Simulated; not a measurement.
Species: the hassium ion Hs4+. Configuration: [Rn] 5f14 6d4.

Calculated with a radial shooting solver on a logarithmic mesh with Libxc functionals: scalar-relativistic Kohn-Sham, exchange-only LDA, spin-polarised, spherical densities, finite nucleus; open shells are filled with parallel spins first (spin-orbit coupling, left out, can overturn this in heavy ions); Fermi nuclear charge, rms radius 5.97 fm (estimated from 0.836 A^(1/3) + 0.57 fm).

Energy parts (eV):
| part | energy |
|---|---|
| total | -1156212.14 |
| kinetic | 1484598.69 |
| electron-nucleus | -3037003.58 |
| Hartree | 412616.42 |
| exchange | -16423.68 |

Orbitals (lengths in bohr, moments of r in powers of bohr; r(90%) holds 90 % of the orbital's charge):
| orbital | occ. | eigenvalue (eV) | r(90%) | <r^4> |
|---|---|---|---|---|
| 1s down | 1 | -174040.0 | 0.0199 | 7.859e-08 |
| 1s up | 1 | -174040.0 | 0.0199 | 7.859e-08 |
| 2s up | 1 | -34833.12 | 0.0696 | 9.814e-06 |
| 2s down | 1 | -34832.99 | 0.0696 | 9.814e-06 |
| 2p up | 3 | -26863.50 | 0.0717 | 0.00001108 |
| 2p down | 3 | -26863.38 | 0.0717 | 0.00001108 |
| 3s up | 1 | -9263.861 | 0.169 | 0.0003474 |
| 3s down | 1 | -9263.806 | 0.169 | 0.0003474 |
| 3p up | 3 | -7125.155 | 0.185 | 0.0004878 |
| 3p down | 3 | -7125.100 | 0.185 | 0.0004878 |
| 3d up | 5 | -5720.202 | 0.175 | 0.0003892 |
| 3d down | 5 | -5720.113 | 0.175 | 0.0003892 |
| 4s up | 1 | -2613.757 | 0.350 | 0.006549 |
| 4s down | 1 | -2613.649 | 0.350 | 0.006549 |
| 4p up | 3 | -1920.422 | 0.392 | 0.01021 |
| 4p down | 3 | -1920.317 | 0.392 | 0.01021 |
| 4d up | 5 | -1385.626 | 0.413 | 0.01243 |
| 4d down | 5 | -1385.505 | 0.413 | 0.01243 |
| 4f up | 7 | -873.3969 | 0.408 | 0.01164 |
| 4f down | 7 | -873.2838 | 0.408 | 0.01164 |
| 5s up | 1 | -679.3914 | 0.685 | 0.09783 |
| 5s down | 1 | -679.1540 | 0.685 | 0.09783 |
| 5p up | 3 | -450.5520 | 0.794 | 0.1749 |
| 5p down | 3 | -450.3266 | 0.793 | 0.1748 |
| 5d up | 5 | -259.4770 | 0.920 | 0.3130 |
| 5d down | 5 | -259.2121 | 0.919 | 0.3113 |
| 6s up | 1 | -146.7547 | 1.45 | 1.933 |
| 6s down | 1 | -145.3975 | 1.44 | 1.877 |
| 6p up | 3 | -89.1261 | 1.83 | 4.866 |
| 6p down | 3 | -86.6402 | 1.80 | 4.645 |
| 5f up | 7 | -84.5562 | 1.23 | 1.006 |
| 5f down | 7 | -83.8966 | 1.21 | 0.9558 |
| 6d up | 4 | -44.5415 | 2.58 | 18.90 |
| 6d down | 0 | -40.8690 | 2.58 | 18.87 |

The highest occupied level is 6d up at -44.542 eV. For comparison, the ionisation energy in NIST's Atomic Spectra Database is 51.2 eV (semi-empirical). In exact Kohn-Sham theory the highest level is minus the ionisation energy, but local and semilocal functionals leave it too shallow, through self-interaction and a potential that decays too fast; potentials with the right tail come closer. The electron density at the nucleus is 2.807e+07 e/bohr^3 (large components only). Summed over all electrons, <r^2> = 48.04 bohr^2, which gives a Langevin (diamagnetic) susceptibility term of -38 x 10^-6 cm^3/mol. Spin moment in Bohr magnetons: 4.

Time and hardware: the run behind this took 0.33 s of wall time on one thread (processor not recorded).
